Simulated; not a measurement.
Species: the plutonium ion Pu19+. Configuration: [Xe] 4f14 5d7 (the NIST ground configuration). Calculated with a radial shooting solver on a logarithmic mesh with Libxc functionals: scalar-relativistic Kohn-Sham, PBEsol, spin-polarised, spherical densities, finite nucleus; open shells are filled with parallel spins first (spin-orbit coupling, left out, can overturn this in heavy ions); Fermi nuclear charge, rms radius 5.8948 fm.

Normalised radial functions P(r) = r R(r), r in bohr:

r	5p up	5p down	5d down
0.000534	0.0023	0.0023	0.0000
0.0006953	0.0035	0.0035	0.0000
0.0009127	0.0054	0.0054	0.0000
0.001188	0.0082	0.0082	0.0001
0.00156	0.0126	0.0126	0.0001
0.002031	0.0190	0.0191	0.0002
0.002645	0.0288	0.0288	0.0004
0.003472	0.0438	0.0439	0.0009
0.004521	0.0652	0.0654	0.0017
0.005934	0.0971	0.0974	0.0035
0.007726	0.1404	0.1408	0.0070
0.01006	0.1979	0.1984	0.0136
0.01321	0.2713	0.2720	0.0267
0.0172	0.3494	0.3503	0.0499
0.02257	0.4181	0.4192	0.0919
0.02939	0.4396	0.4408	0.1587
0.03827	0.3709	0.3718	0.2575
0.05023	0.1643	0.1646	0.3880
0.06541	-0.1578	-0.1583	0.5108
0.08585	-0.4943	-0.4956	0.5589
0.1118	-0.6005	-0.6020	0.4292
0.1456	-0.2927	-0.2932	0.0673
0.1911	0.3679	0.3693	-0.4470
0.2488	0.8465	0.8487	-0.7779
0.3266	0.5926	0.5928	-0.5896
0.4252	-0.3516	-0.3550	0.1395
0.5537	-1.2586	-1.2620	0.9803
0.7268	-1.4235	-1.4219	1.3613
0.9464	-0.9055	-0.9028	1.0795
1.242	-0.3224	-0.3227	0.5134
1.617	-0.0629	-0.0635	0.1435
2.106	-0.0056	-0.0057	0.0202

5p up: eigenvalue -594.25 eV, 3 radial nodes at r = 0.0580, 0.166, 0.390 bohr, <r> = 0.691 bohr, 90 % of the charge inside 0.973 bohr. 5p down: eigenvalue -590.40 eV, 3 radial nodes at r = 0.0580, 0.166, 0.390 bohr, <r> = 0.691 bohr, 90 % of the charge inside 0.973 bohr. 5d down: eigenvalue -463.92 eV, 2 radial nodes at r = 0.151, 0.408 bohr, <r> = 0.769 bohr, 90 % of the charge inside 1.10 bohr.

The calculation behind this took 0.26 s of wall time on one thread (processor not recorded).
